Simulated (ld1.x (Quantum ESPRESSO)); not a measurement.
Cutoff test, thorium, TM

ld1.x (Quantum ESPRESSO) 7.5 input, shortened:

```
&input
   title='Th', zed=90., rel=1, dft='PZ', iswitch=3,
   config='[Rn] 5f0 6d2 7s2 7p0'
 /
 &inputp
   pseudotype=2, tm=.true., lloc=2,
   nlcc=.true., new_core_ps=.true.
 /
4
6S  1  0   2.00   0.00  1.90  1.90  0.0
6P  2  1   6.00   0.00  3.20  3.20  0.0
5F  4  3   0.00   0.00  1.15  1.15  0.0
6D  3  2   2.00   0.00  2.60  2.60  0.0
 &test
   configts(1)='5f0 6s2 6p6 6d2 7s2 7p0'
 /
```

Occupied shells without a wave of their own: 7s. They enter only through the test configuration that unscreens the potential, and ld1.x also counts them in the model core charge.

The pseudo-atom Hamiltonian at the reference potential is diagonalised in spherical Bessel functions j_l(qr) that vanish at 20 bohr, with q² up to the cutoff. All-electron valence levels (Ry): 6s -3.3929, 7s -0.3361, 6p -1.7254, 7p -0.0983, 5f -0.2931, 6d -0.2360.

Question: How do the lowest levels (Ry) of each channel move with the cutoff, and are there ghosts?

Answer:

| cutoff (Ry) | s #1 | s #2 | p #1 | p #2 | f #1 | d #1 | d #2 | Σ f·Δε (mRy) |
| --- | --- | --- | --- | --- | --- | --- | --- | --- |
| 8 | -3.1399 | -0.3574 | -1.7209 | -0.1013 | 0.0963 | -0.2340 | 0.0497 | 556.1 |
| 12 | -3.2982 | -0.3619 | -1.7251 | -0.1028 | 0.0963 | -0.2353 | 0.0496 | 202.8 |
| 15 | -3.3448 | -0.3644 | -1.7253 | -0.1028 | 0.0962 | -0.2355 | 0.0496 | 103.0 |
| 21 | -3.3673 | -0.3659 | -1.7255 | -0.1029 | 0.0961 | -0.2360 | 0.0495 | 53.0 |
| 25 | -3.3686 | -0.3659 | -1.7255 | -0.1029 | 0.0960 | -0.2360 | 0.0495 | 50.4 |
| 35 | -3.3856 | -0.3665 | -1.7255 | -0.1029 | 0.0954 | -0.2360 | 0.0495 | 15.2 |
| 45 | -3.3917 | -0.3666 | -1.7255 | -0.1029 | 0.0809 | -0.2360 | 0.0495 | 2.8 |
| 50 | -3.3918 | -0.3666 | -1.7255 | -0.1029 | 0.0232 | -0.2360 | 0.0495 | 2.4 |
| 60 | -3.3922 | -0.3667 | -1.7255 | -0.1029 | -0.1008 | -0.2360 | 0.0495 | 1.7 |
| 70 | -3.3928 | -0.3667 | -1.7255 | -0.1029 | -0.1879 | -0.2360 | 0.0495 | 0.5 |
| 90 | -3.3930 | -0.3667 | -1.7255 | -0.1029 | -0.2631 | -0.2360 | 0.0495 | 0.1 |
| 400 | -3.3930 | -0.3667 | -1.7255 | -0.1029 | -0.2929 | -0.2360 | 0.0495 | 0.0 |

Result: no extra level below or beside the all-electron valence levels (s, p, f, d tested); 10 mRy is reached at 40 Ry and 1 mRy at 70 Ry.

The cutoffs count occupied waves only; the empty 5f level needs 110 Ry at the loose tolerance. The potential misses its own reference levels by up to 0.4 eV. ld1.x takes every shell without a wave as core, so the model core holds the 7s electrons as well and exchange and correlation see them twice. This cancels in the reference configuration, but the file is broken for other ones, and its errors say nothing about a proper core correction. Its largest configuration-test error is -2632 meV.

The calculation behind this needed 3.9 s on one thread (processor not recorded).
